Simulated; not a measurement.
The numbers below are computed, except where a source is named.
Ac I, 89 electrons, occupied as [Rn] 6d1 7s2 (the NIST ground configuration).

Code: a radial shooting solver on a logarithmic mesh with Libxc functionals. Model: scalar-relativistic Kohn-Sham, PBE, spin-polarised, spherical densities, finite nucleus; open shells are filled with parallel spins first (spin-orbit coupling, left out, can overturn this in heavy ions); Fermi nuclear charge, rms radius 5.6697 fm.

Energy parts (eV):
total: -699100.72
kinetic: 810641.57
electron-nucleus: -1759822.39
Hartree: 262179.27
exchange-correlation: -12099.17

Orbitals (lengths in bohr, moments of r in powers of bohr; <r^-3> diverges for s and p1/2; r(90%) holds 90 % of the orbital's charge):
[
 {"orbital": "1s down", "occ.": "1", "eigenvalue (eV)": "-106989.5", "<r^4>": "2.334e-07", "<r^-3>": "-", "r(90%)": "0.0264", "<r^2>": "0.0002873"},
 {"orbital": "1s up", "occ.": "1", "eigenvalue (eV)": "-106989.5", "<r^4>": "2.334e-07", "<r^-3>": "-", "r(90%)": "0.0264", "<r^2>": "0.0002873"},
 {"orbital": "2s up", "occ.": "1", "eigenvalue (eV)": "-19753.60", "<r^4>": "0.00003248", "<r^-3>": "-", "r(90%)": "0.0939", "<r^2>": "0.004311"},
 {"orbital": "2s down", "occ.": "1", "eigenvalue (eV)": "-19753.59", "<r^4>": "0.00003248", "<r^-3>": "-", "r(90%)": "0.0939", "<r^2>": "0.004311"},
 {"orbital": "2p up", "occ.": "3", "eigenvalue (eV)": "-16598.65", "<r^4>": "0.00002864", "<r^-3>": "41300", "r(90%)": "0.0909", "<r^2>": "0.003791"},
 {"orbital": "2p down", "occ.": "3", "eigenvalue (eV)": "-16598.64", "<r^4>": "0.00002864", "<r^-3>": "41300", "r(90%)": "0.0909", "<r^2>": "0.003791"},
 {"orbital": "3s up", "occ.": "1", "eigenvalue (eV)": "-4926.227", "<r^4>": "0.001149", "<r^-3>": "-", "r(90%)": "0.228", "<r^2>": "0.02761"},
 {"orbital": "3s down", "occ.": "1", "eigenvalue (eV)": "-4926.224", "<r^4>": "0.001149", "<r^-3>": "-", "r(90%)": "0.228", "<r^2>": "0.02761"},
 {"orbital": "3p up", "occ.": "3", "eigenvalue (eV)": "-4042.131", "<r^4>": "0.001339", "<r^-3>": "9889", "r(90%)": "0.238", "<r^2>": "0.02926"},
 {"orbital": "3p down", "occ.": "3", "eigenvalue (eV)": "-4042.127", "<r^4>": "0.001339", "<r^-3>": "9889", "r(90%)": "0.238", "<r^2>": "0.02926"},
 {"orbital": "3d up", "occ.": "5", "eigenvalue (eV)": "-3233.176", "<r^4>": "0.001031", "<r^-3>": "1131", "r(90%)": "0.223", "<r^2>": "0.02431"},
 {"orbital": "3d down", "occ.": "5", "eigenvalue (eV)": "-3233.169", "<r^4>": "0.001031", "<r^-3>": "1131", "r(90%)": "0.223", "<r^2>": "0.02431"},
 {"orbital": "4s up", "occ.": "1", "eigenvalue (eV)": "-1223.963", "<r^4>": "0.02373", "<r^-3>": "-", "r(90%)": "0.483", "<r^2>": "0.1287"},
 {"orbital": "4s down", "occ.": "1", "eigenvalue (eV)": "-1223.955", "<r^4>": "0.02373", "<r^-3>": "-", "r(90%)": "0.483", "<r^2>": "0.1287"},
 {"orbital": "4p up", "occ.": "3", "eigenvalue (eV)": "-934.6266", "<r^4>": "0.03252", "<r^-3>": "2550", "r(90%)": "0.524", "<r^2>": "0.1492"},
 {"orbital": "4p down", "occ.": "3", "eigenvalue (eV)": "-934.6192", "<r^4>": "0.03252", "<r^-3>": "2550", "r(90%)": "0.524", "<r^2>": "0.1492"},
 {"orbital": "4d up", "occ.": "5", "eigenvalue (eV)": "-629.2790", "<r^4>": "0.04156", "<r^-3>": "263.8", "r(90%)": "0.559", "<r^2>": "0.1639"},
 {"orbital": "4d down", "occ.": "5", "eigenvalue (eV)": "-629.2700", "<r^4>": "0.04156", "<r^-3>": "263.8", "r(90%)": "0.559", "<r^2>": "0.1639"},
 {"orbital": "4f up", "occ.": "7", "eigenvalue (eV)": "-300.7806", "<r^4>": "0.05184", "<r^-3>": "57.68", "r(90%)": "0.590", "<r^2>": "0.1688"},
 {"orbital": "4f down", "occ.": "7", "eigenvalue (eV)": "-300.7705", "<r^4>": "0.05184", "<r^-3>": "57.68", "r(90%)": "0.590", "<r^2>": "0.1688"},
 {"orbital": "5s up", "occ.": "1", "eigenvalue (eV)": "-262.4426", "<r^4>": "0.4575", "<r^-3>": "-", "r(90%)": "1.01", "<r^2>": "0.5702"},
 {"orbital": "5s down", "occ.": "1", "eigenvalue (eV)": "-262.4111", "<r^4>": "0.4576", "<r^-3>": "-", "r(90%)": "1.01", "<r^2>": "0.5703"},
 {"orbital": "5p up", "occ.": "3", "eigenvalue (eV)": "-175.1413", "<r^4>": "0.7581", "<r^-3>": "570.8", "r(90%)": "1.15", "<r^2>": "0.7265"},
 {"orbital": "5p down", "occ.": "3", "eigenvalue (eV)": "-175.1125", "<r^4>": "0.7581", "<r^-3>": "570.7", "r(90%)": "1.15", "<r^2>": "0.7266"},
 {"orbital": "5d up", "occ.": "5", "eigenvalue (eV)": "-80.1278", "<r^4>": "1.687", "<r^-3>": "46.53", "r(90%)": "1.40", "<r^2>": "1.050"},
 {"orbital": "5d down", "occ.": "5", "eigenvalue (eV)": "-80.1029", "<r^4>": "1.685", "<r^-3>": "46.53", "r(90%)": "1.40", "<r^2>": "1.049"},
 {"orbital": "6s up", "occ.": "1", "eigenvalue (eV)": "-40.5692", "<r^4>": "11.86", "<r^-3>": "-", "r(90%)": "2.28", "<r^2>": "2.869"},
 {"orbital": "6s down", "occ.": "1", "eigenvalue (eV)": "-40.4212", "<r^4>": "11.71", "<r^-3>": "-", "r(90%)": "2.27", "<r^2>": "2.854"},
 {"orbital": "6p up", "occ.": "3", "eigenvalue (eV)": "-20.2439", "<r^4>": "29.39", "<r^-3>": "87.73", "r(90%)": "2.86", "<r^2>": "4.415"},
 {"orbital": "6p down", "occ.": "3", "eigenvalue (eV)": "-19.9472", "<r^4>": "28.88", "<r^-3>": "88.99", "r(90%)": "2.85", "<r^2>": "4.376"},
 {"orbital": "7s up", "occ.": "1", "eigenvalue (eV)": "-4.1077", "<r^4>": "668.7", "<r^-3>": "-", "r(90%)": "6.27", "<r^2>": "20.92"},
 {"orbital": "7s down", "occ.": "1", "eigenvalue (eV)": "-3.7195", "<r^4>": "728.8", "<r^-3>": "-", "r(90%)": "6.41", "<r^2>": "21.70"},
 {"orbital": "6d up", "occ.": "1", "eigenvalue (eV)": "-2.4456", "<r^4>": "417.0", "<r^-3>": "2.885", "r(90%)": "5.53", "<r^2>": "14.77"},
 {"orbital": "6d down", "occ.": "0", "eigenvalue (eV)": "-2.0101", "<r^4>": "482.1", "<r^-3>": "2.833", "r(90%)": "5.72", "<r^2>": "15.57"}
]

The highest occupied level is 6d up at -2.446 eV. Summed over all electrons, <r^2> = 111.1 bohr^2, which gives a Langevin (diamagnetic) susceptibility term of -88 x 10^-6 cm^3/mol. Spin moment in Bohr magnetons: 1. The density falls to 0.001 e/bohr^3 at r = 5.54 bohr.

Time and hardware: the run behind this took 0.35 s of wall time on one thread (processor not recorded).
